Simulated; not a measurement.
Reaction (redistribution): `[Cl][GaH][Cl]` + `BCBr` → `[Cl][GaH][Br]` + `BCCl`

Gas-phase electronic energies from the program, PBE0-D4/def2-TZVP geometries. CBS: MP2 limit from def2 TZ/QZ plus the TZ coupled-cluster correction, frozen cores. Functionals use def2-TZVPP. For Br, Ga outer-core shells are correlated without core-valence functions, which leaves a few kJ/mol of doubt a bond. Scalar relativity is left out up to krypton. Close contacts that the SMILES don't draw, and that count in the energies: Br···B 2.32 Å in `BCBr`.

| level | ΔE (kcal/mol) |
| --- | --- |
| r2SCANh-D4 | 4.6 |
| ωB97M-V | 3.9 |
| PBE-QIDH | 4.7 |
| PBE0 | 4.3 |
| r2SCANh | 4.6 |
| r2SCAN0 | 4.2 |
| CCSD/def2-SVP | 3.3 |
| CCSD(T)/def2-SVP | 4.2 |

Q: What does CCSD(T)/CBS give? (An estimate is asked.)

A: The calculation gave: +4.6 kcal/mol. The listed levels differ from it by 0.0, -0.7, 0.1, -0.3, 0.0, -0.4, -1.3, -0.4 kcal/mol.

Largest T1 diagnostic among the species: 0.011.

From PBE to PBE0 (25 % exact exchange), in def2-TZVPP and without D4, ΔE moves by −1.0 kcal/mol. In def2-TZVPP, CCSD(T) changes the Hartree–Fock value by +6.5 kcal/mol (the triples alone add +1.2 kcal/mol) and MP2 changes it by +7.2 kcal/mol. Leaving LDA and LC-ωPBE aside and taking each functional with its dispersion term where it has one, the values, not all of them listed here, spread over 3.6 kcal/mol, from BHLYP-D4 to PBE-D4. LDA lies +1.2 kcal/mol from PBE without D4.

CCSD(T)/CBS has its own doubt, a few kJ/mol and more with outer-core shells, so smaller differences from it don't rank the levels.

Wall times of runs on species here (4 to 7 atoms): LC-wPBE/def2-TZVPP single point (2 runs), 1 to 1.9 s each; PBE0-D4/def2-TZVPP single point (4 runs), 1 to 3.7 s each; wB97M-V/def2-TZVPP single point (4 runs), 3.6 to 14 s each; PBE0-D4/def2-TZVP vibrational analysis (4 runs), 33 to 53 s each. They ran on 2 threads of AMD EPYC 9R45 or Arm Neoverse V1 (where recorded). Some hosts were shared with other jobs. The program was a development build.
